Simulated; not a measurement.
Valence configurations of the neptunium ion Np2+ (all share [Rn]). All-electron calculation, scalar-relativistic Kohn-Sham, PBEsol, spin-polarised, spherical densities, point nucleus; open shells are filled with parallel spins first (spin-orbit coupling, left out, can overturn this in heavy ions). Program: a radial shooting solver on a logarithmic mesh with Libxc functionals. Energies are relative to 5f5; eigenvalues in eV for spin up.

valence          E (eV)  moment (Bohr magnetons)    e(5f)    e(6d)    e(7p)    e(7s)
5f5               0.000                        5  -15.251        -        -        -
5f4 7s1           2.128                        5  -20.015        -        -  -16.501
5f4 6d1           2.694                        5  -18.451  -14.892        -        -
5f4 7s0.5 7p0.5   4.794                        5  -20.668        -  -11.564  -16.867
5f4 7p1           7.423                        5  -21.311        -  -11.977        -
5f3 7s2           8.449                        3  -25.209        -        -  -17.723
5f3 7s1.5 7p0.5  11.010                        4  -25.873        -  -12.615  -18.417
5f3 7s1 7p1      13.238                        5  -26.487        -  -13.125  -18.997
5f3 7p2          19.073                        5  -27.734        -  -13.765        -
5f2 6d2 7p1      20.607                        5  -28.477  -19.741  -12.857        -

NIST lists [Rn] 5f5 as the ground configuration; this level of theory agrees among the configurations tried. The energies are those of spherical high-spin densities, not of single terms.

Timing: 10 timed runs behind this took 0.46 to 0.51 s of wall time each (median 0.49 s), on one thread (processor not recorded).
